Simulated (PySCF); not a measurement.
HCl₃HfO, charge -1, doublet, at a GFN2-xTB geometry (such geometries of metal compounds can be far from the true shape) (the multiplicity is a formal guess) (core potentials on Hf), with bond 2-1 at 1.8 times its length.

PySCF was given this input:
```python
from pyscf import gto, scf

mol = gto.Mole()
mol.atom = '''
    Hf   -0.13728403    0.09893992    0.02964004
    Cl    3.59565767    1.21775867   -1.36318264
    Cl    0.44231920   -0.22902000    2.22945528
    Cl   -0.79789979   -1.35116414   -1.66772843
    O    -1.81935876    0.89921023    0.15511059
    H    -2.43754201    0.29717480   -0.27376852
'''
mol.basis = 'def2-svp'
mol.ecp = {'Hf': 'def2-svp'}
mol.charge = -1
mol.spin = 1
mol.verbose = 4
mol.build()

mf = scf.UHF(mol)
mf.kernel()
mo_i, mo_e, stable_i, stable_e = mf.stability(internal=True, external=True, return_status=True, nroots=6, tol=1e-6)
print('internally stable:', stable_i, ' externally stable:', stable_e)
if not stable_i:
    umf = mf.copy()
    umf.scf_summary = {}
    umf.kernel(umf.make_rdm1(mo_i, mf.mo_occ))
mf.analyze()
```

### Question
Give the total energy at the level HF/def2-SVP (PySCF).

### Answer
-1501.1701 Eh

### Question
What HOMO energy does HF/def2-SVP give?

### Answer
-3.87 eV

### Question
Estimate the number of basis functions that HF/def2-SVP returns for this input.

### Answer
105

### Question
Estimate the <S^2> that HF/def2-SVP returns for this input.

### Answer
0.754

### Question
What nuclear repulsion energy does HF/def2-SVP give?

### Answer
315.7575 Eh

These values belong to the state on which the SCF converged, which isn't shown to be the lowest.
